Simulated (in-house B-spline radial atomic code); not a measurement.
Response of U VII (U6+) as one setting changes: the share of exact exchange in a PBE hybrid. A dash marks a strongly mixed or unbound state. Computed with an all-electron radial atomic-structure program (B-spline basis): linear response of the closed shell [Xe] 4f14 5d10 6s2 6p6 with the functional's adiabatic kernel; scalar-relativistic (spin-free one-electron X2C), finite nucleus, no spin-orbit coupling, no double excitations, S, P, D and F terms only; shells from n = 4 respond. Only terms of natural parity with L up to 3 were computed.

Spin-orbit coupling is strong here, so these LS terms don't match observed levels.

```csv
share of exact exchange in a PBE hybrid,lowest 1P (eV),"lowest 3P, Tamm-Dancoff (eV)",minus highest occupied level (eV),α (bohr³)
0,6p → 6d 34.98,6p → 6d 28.471,86.23,4.95
0.1,6p → 6d 35.12,6p → 6d 28.533,86.99,4.941
0.2,6p → 6d 35.26,6p → 6d 28.593,87.76,4.933
0.3,?,?,?,?
0.4,6p → 6d 35.50,6p → 6d 28.712,89.30,4.917
0.5,?,?,?,?
0.6,6p → 6d 35.73,6p → 6d 28.828,90.83,4.902
0.7,6p → 6d 35.83,6p → 6d 28.885,91.60,4.895
0.8,6p → 6d 35.93,6p → 6d 28.940,92.37,4.888
0.9,6p → 6d 36.03,6p → 6d 28.995,93.14,4.881
1,6p → 6d 36.12,6p → 6d 29.050,93.91,4.874
```

Q: What belongs in the row for 0.3?

A: lowest 1P (eV): 6p → 6d 35.38; lowest 3P, Tamm-Dancoff (eV): 6p → 6d 28.653; minus highest occupied level (eV): 88.53; α (bohr³): 4.925.

Q: What belongs in the row for 0.5?

A: lowest 1P (eV): 6p → 6d 35.62; lowest 3P, Tamm-Dancoff (eV): 6p → 6d 28.771; minus highest occupied level (eV): 90.06; α (bohr³): 4.91.

Run times: 8 timed runs behind this took 6.6 to 8.8 s of wall time each (median 8.6 s), on one thread of Arm Neoverse N1. The hosts were shared, so the times are rough.
